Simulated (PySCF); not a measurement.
## Structure revision by computed shifts

A compound C$_{6}$H$_{6}$O$_{2}$ gives the data below (simulated from a calculation) and was assigned the structure `CC(=O)c1ccco1`.

¹³C{¹H} NMR (computed): δ 198.8 (C), 154.6 (CH), 149.0 (CH), 134.0 (C), 116.2 (CH), 30.5 (CH3).

¹H NMR (500 MHz, computed): δ 8.26 (m, 1H), 7.51 (m, 1H), 6.87 (m, 1H), 2.41 (s, 3H).

Theoretical values (PySCF 2.14.0 with density-fitted response routines): geometry: PBE0-D3(BJ)/def2-TZVP, B97-2/pcSseg-2 with gauge-including orbitals. No relativistic terms, one averaged value for each set of equivalent atoms, no solvent model, a single conformation.

δ = σ(ref) − σ, references computed at the same level: TMS for ¹H, ¹³C.

(1) Compare with the shifts computed for the proposed structure, pairing carbons in order of shift.

(2) Which isomer fits?

Results:

(1) Atoms are numbered as in `[CH3:1][C:2](=[O:3])[c:4]1[cH:5][cH:6][cH:7][o:8]1` (H(Xn): hydrogen on atom n).

```
atom  computed for proposal  given list  difference
  C2                  192.9       198.8        -5.9
  C4                  161.9       154.6        +7.3
  C7                  151.0       149.0        +2.0
  C5                  122.3       134.0       -11.7
  C6                  118.6       116.2        +2.4
  C1                   28.8        30.5        -1.7
```

The rms difference is 6.3 ppm and the largest -11.7 ppm at C5 (aromatic CH). The carbon types in order of shift don't match either: C, C, CH, CH, CH, CH3 for the proposal against C, CH, CH, C, CH, CH3 in the data. The proposal doesn't fit.

(2) SMILES C1=C(C(C)=O)C=CO1.

Carbon types of the structure: 2 × C, 3 × CH, 1 × CH3, which accounts for all hydrogens. δC 198.8: ketone carbonyl carbon; low-lying n→π* states of the double bond to the heteroatom give a large paramagnetic term (-265 ppm). δC 154.6, 149.0: aromatic CH next to the ring oxygen. δC 134.0: substituted aromatic carbon. δC 116.2: aromatic CH.

The shifts were computed for this structure.

Shifts are as computed. Against solution values, carbons near 30 ppm lie about +3 ppm off and those near 130 ppm about +7 ppm. Of 1211 compounds with measured shifts, 218 miss one by over three times the rms of a fit or turn the order of signals round; such compounds aren't used in these exercises. Multiplicities follow the n + 1 count of equivalent neighbours, as no J values were calculated; m marks all less simple cases, F and P coupling included.

Cost: of two timed runs behind this (B97-2/pcSseg-2 NMR shielding; inputs of 14 atoms), the shorter took 50 s of wall time and the longer 83 s, on one thread of Arm Neoverse V1 or Intel Xeon 6975P-C. The hosts were shared with other jobs.
